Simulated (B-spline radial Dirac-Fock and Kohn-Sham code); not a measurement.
Lr⁶⁺: non-radiative channels of the M4 vacancy

System: lawrencium as Lr⁶⁺, [Rn] 5f11.

Input of the calculation (task.json; shells as n, l, electrons):

```json
{"items": [{
  "Z": 103,
  "q": 6,
  "cfg": [[1, 0, 2], [2, 0, 2], [2, 1, 6], [3, 0, 2], [3, 1, 6], [3, 2, 10], [4, 0, 2], [4, 1, 6], [4, 2, 10], [4, 3, 14], [5, 0, 2], [5, 1, 6], [5, 2, 10], [5, 3, 11], [6, 0, 2], [6, 1, 6]],
  "A": 266,
  "rrms": 5.9465,
  "do": ["binding", "quiet", "decay"],
  "holes": ["K", "L1", "L2", "L3", "M1", "M2", "M3", "M4", "M5", "N1", "N2", "N3", "N4", "N5", "N6", "N7"]
}]}
```

Launch: `python xray_run.py task.json out`

The computed values come from a radial B-spline solver: independent-particle rates on relativistic LDA orbitals of the hole state (multipoles up to L = 3, Coulomb Auger matrix elements, transition energies from Dirac-Fock). Kinetic energies are configuration averages from the vacuum level; the two-hole energies are estimated from single-hole states.

```csv
transition,kinetic energy (eV),width (meV),share (%)
M4-M5O6,171.0,227,4.9
M4-N1N4,1653.0,125,2.7
M4-N2N4,1870.2,113,2.4
M4-N1N6,–,87.6,1.9
M4-N3N4,2313.8,203,4.4
M4-N2N6,–,80.0,1.7
M4-N4N4,2644.2,194,4.2
M4-N4N5,2721.9,372,8.0
M4-N4N6,–,244,5.3
M4-N4N7,–,282,6.1
M4-N5N6,–,300,6.5
M4-N6N6,–,298,6.4
M4-N4O4,3683.1,71.1,1.5
M4-N6N7,–,846,18.3
M4-N4O5,3700.6,80.8,1.7
M4-N6O7,–,89.5,1.9
```

A dash stands for an energy that rests on an unreliable hole state.

The listed channels hold 78 % of the non-radiative rate. Summed by principal shells, of 4.63 eV in all: MNN 71.5 %, MNO 19.8 %, MMO 6.1 %, MOO 1.4 %, MNP 0.8 %, MMP 0.3 %.
